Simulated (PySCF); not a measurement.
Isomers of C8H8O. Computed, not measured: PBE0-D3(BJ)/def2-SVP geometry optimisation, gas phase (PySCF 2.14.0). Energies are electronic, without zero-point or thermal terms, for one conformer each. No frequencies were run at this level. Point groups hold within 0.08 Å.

Question: Rank from lowest to highest electronic energy at this level (kcal/mol).
A. `Cc1cccccc1=O`
B. `[O:1]=[CH:2][C:3]1=[CH:4][C@@H:5]2[CH:6]=[CH:7][C@H:8]1[CH2:9]2` with O1–C2–C3–C4 177°

Answer: A (0.0), B (23.8).

| SMILES | E (Eh) | E rel (kcal/mol) | dipole (D) | point group | A, B, C (MHz) |
| --- | --- | --- | --- | --- | --- |
| Cc1cccccc1=O | -384.14318 | 0.0 | 3.71 | near Cs | 2657, 1617, 1012 |
| O=CC1=C[C@@H]2C=C[C@H]1C2 | -384.10522 | 23.8 | 3.34 | C1 | 3602, 1364, 1254 |

Cost: of two timed runs behind this (PBE0-D3(BJ)/def2-SVP geometry optimisation), the shorter took 62 s of wall time and the longer 76 s, on one thread of Intel Xeon Platinum 8488C (where recorded). Some shared hosts.
